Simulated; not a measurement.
Results of a calculation; reference values are marked as such.
Initial-state core-level shifts of the thorium ion Th2+ when its valence configuration changes from [Rn] 5f1 6d1. Level of theory: non-relativistic Kohn-Sham, BLYP, spin-polarised, spherical densities, point nucleus; open shells are filled with parallel spins first (spin-orbit coupling, left out, can overturn this in heavy ions); relativity is left out, which matters for an element this heavy (a radial shooting solver on a logarithmic mesh with Libxc functionals). Shifts are changes of the shell-averaged eigenvalues in eV (positive: less bound); the change of the density at the nucleus, which sets a Mossbauer isomer shift, is in e/bohr^3, on a base of 5.258e+05.

valence              1s      2p      4d      5d  density at nucleus
5f2              +4.852  +5.072  +5.327  +4.787               -7.82
5f1 7p1          -3.217  -3.272  -3.233  -3.195               +2.18
5f1 7s1          -2.425  -2.480  -2.437  -2.409              +15.42
5f1.5 6d0.5      +2.479  +2.593  +2.723  +2.432               -4.03
6d1 7p1          -8.577  -8.891  -9.125  -8.351              +11.06
6d1 7s1          -7.799  -8.113  -8.340  -7.579              +25.47
6d2              -5.218  -5.470  -5.744  -5.034               +8.69
5f0.5 6d0.5 7s1  -5.076  -5.256  -5.346  -4.973              +20.36

Time and hardware: 9 timed runs behind this took 0.23 to 0.26 s of wall time each (median 0.25 s), on one thread (processor not recorded).
